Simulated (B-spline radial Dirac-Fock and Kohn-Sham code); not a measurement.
**Compton profile of Md⁷⁰⁺**

System: Md⁷⁰⁺ in the configuration [Ar] 3d10 4s2 4p1.

These are calculated numbers from an atomic code on a B-spline grid; the model is the impulse approximation on configuration-average Dirac-Fock orbitals. pz is in atomic units of momentum; subshell profiles are per electron, for a selection of subshells; open shells are spread over both j values by their weights.

| pz | J total | J 3s1/2 | J 3p3/2 | J 3d3/2 | J 4p3/2 |
| --- | --- | --- | --- | --- | --- |
| 0 | 0.8532 | 0.0491 | 0.0324 | 0.0208 | 0.0568 |
| 0.56 | 0.8507 | 0.0489 | 0.0324 | 0.0208 | 0.0567 |
| 0.79 | 0.8483 | 0.0487 | 0.0324 | 0.0208 | 0.0567 |
| 1.1 | 0.8437 | 0.0484 | 0.0324 | 0.0208 | 0.0567 |
| 1.6 | 0.8335 | 0.0476 | 0.0324 | 0.0208 | 0.0565 |
| 2.2 | 0.8171 | 0.0463 | 0.0324 | 0.0208 | 0.0561 |
| 3.2 | 0.7820 | 0.0435 | 0.0323 | 0.0208 | 0.0540 |
| 4.5 | 0.7289 | 0.0386 | 0.0318 | 0.0208 | 0.0481 |
| 6.3 | 0.6565 | 0.0308 | 0.0304 | 0.0208 | 0.0348 |
| 8.9 | 0.5710 | 0.0197 | 0.0264 | 0.0205 | 0.0159 |
| 13 | 0.4554 | 0.00821 | 0.0168 | 0.0188 | 0.00651 |
| 18 | 0.3169 | 0.00414 | 0.00692 | 0.0146 | 0.00551 |
| 25 | 0.1837 | 0.00383 | 0.00197 | 0.00800 | 0.00154 |
| 35 | 0.09159 | 0.00203 | 0.00154 | 0.00262 | 0.000501 |
| 50 | 0.03778 | 0.000345 | 0.000941 | 0.000455 | 0.000366 |
| 71 | 0.01491 | 0.000121 | 0.000269 | 5.16e-05 | 0.000110 |

J(0) = 0.8532. The 4s1/2 subshell gives the largest part, 19 %.

Mean momentum ⟨p⟩ by subshell (a.u.): 1s1/2 135, 2s1/2 48.0, 2p1/2 61.6, 2p3/2 46.3, 3s1/2 23.9, 3p1/2 28.2, 3p3/2 23.8, 3d3/2 28.4, 3d5/2 27.1, 4s1/2 14.8, 4p1/2 16.7, 4p3/2 15.0.
